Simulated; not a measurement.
One change: `S[SiH2]C1=CC1` becomes `CC1=CC1`.

PBE0-D4/def2-TZVP geometries, multiplicity 1. Each molecule was computed in one conformer, which needn't be the lowest.

| property | `S[SiH2]C1=CC1` |
| --- | --- |
| LUMO energy (PBE/def2-TZVPP) / eV | -1.90 |
| LUMO energy (B3LYP/def2-TZVPP) / eV | -1.13 |
| HOMO energy (B3LYP/def2-TZVPP) / eV | -7.10 |
| LUMO energy (PBE0/def2-TZVPP) / eV | -0.94 |
| HOMO–LUMO gap (PBE0/def2-TZVPP) / eV | 6.39 |
| size of the dipole moment (B3LYP/def2-TZVPP) / D | 1.60 |

(1) Give the same properties after the change, and the shifts. (Best estimate.)

Answers

(1) The calculation gave: 
| property | `CC1=CC1` | shift |
| --- | --- | --- |
| LUMO energy (PBE/def2-TZVPP) / eV | -0.54 | 1.36 |
| LUMO energy (B3LYP/def2-TZVPP) / eV | 0.28 | 1.41 |
| HOMO energy (B3LYP/def2-TZVPP) / eV | -6.62 | 0.48 |
| LUMO energy (PBE0/def2-TZVPP) / eV | 0.54 | 1.48 |
| HOMO–LUMO gap (PBE0/def2-TZVPP) / eV | 7.35 | 0.96 |
| size of the dipole moment (B3LYP/def2-TZVPP) / D | 0.92 | -0.68 |

With PBE0 the HOMO rises by 0.51 eV and the LUMO rises by 1.48 eV, so the gap widens by about 0.97 eV. PBE moves the HOMO by 0.49 eV and ωB97M-V by 0.47 eV. Dipoles are sizes alone; their direction can turn.

B3LYP here is the variant with VWN-RPA as its local correlation; programs differ in this.

Positive LUMOs are unbound, so they and the gaps depend on the basis.

Wall times of runs on species here (10 to 11 atoms): PBE0-D4/def2-TZVPP single point (2 runs), 1.1 to 1.9 s each; B97M-V/def2-TZVPP single point, 4.4 s; wB97M-V/def2-TZVPP single point (2 runs), 3.7 to 6 s each; PBE0-D4/def2-TZVP relaxation (2 runs), 7 to 14 s each; PBE0-D4/def2-TZVP vibrational analysis, 58 s. They ran on 4 threads of AMD EPYC 9R45 or Arm Neoverse V2. The hosts were shared, so the times are rough. The program was a development build.
